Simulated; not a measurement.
The gradient vanishes at this geometry of trigermane.

```xyz
11

Ge     1.9282     0.7557    -0.0105
Ge     0.1857    -0.9590    -0.1110
Ge    -2.0687    -0.0305     0.0951
H      3.3252     0.1241    -0.1611
H      1.7322     1.7840    -1.1405
H      1.8703     1.4991     1.3374
H      0.4180    -1.9850     1.0191
H      0.2999    -1.7192    -1.4501
H     -2.3405     0.9709    -1.0433
H     -2.2230     0.7078     1.4382
H     -3.1273    -1.1478     0.0267
```
Charge 0, spin multiplicity 1.

Task: Is this stationary point a minimum or a saddle point for B3LYP (VWN5)/def2-TZVP, unrestricted? Give the evidence from the Hessian.

Result: Minimum. Modes (cm⁻¹): 64, 68, 75, 231, 278, 300, 401, 414, 494, 516, 644, 659, 796, 808, 867, 881, 884, 886, 887, 2095, 2104, 2114, 2119, 2126, 2126, 2128, 2132. No other multiplicity that converged ends lower. At this point <S²> = 0.00.
